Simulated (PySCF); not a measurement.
Ga2H6, neutral, multiplicity 1. Atoms are numbered in the order given.

```xyz
8

Ga     0.0000     0.0000     1.3074
Ga     0.0000     0.0000    -1.3074
H      1.1770     0.0000     0.0000
H      0.0000     1.4119     1.9582
H      0.0000    -1.4119     1.9582
H     -1.1770     0.0000     0.0000
H      0.0000     1.4119    -1.9582
H      0.0000    -1.4119    -1.9582
```

The structure is a stationary point at B3LYP-D3(BJ)/def2-TZVP. The isomer is the one that the SMILES or the coordinates give; other isomers of the formula were not compared.

These are PBE0/pcSseg-1 (PySCF) values and carry that method's errors.

GIAO shieldings, no solvent; atoms alike by connectivity are averaged. δ = σ(ref) − σ: ¹H against TMS (σ = 31.56 ppm), references at their B3LYP-D3(BJ)/def2-TZVP geometries, non-relativistic.

Computed chemical shifts:
| nucleus | atoms | count | δ (ppm) |
|---|---|---|---|
| ¹H | H4, H5, H7, H8 | 4 | 5.01 |
| ¹H | H3, H6 | 2 | 2.61 |
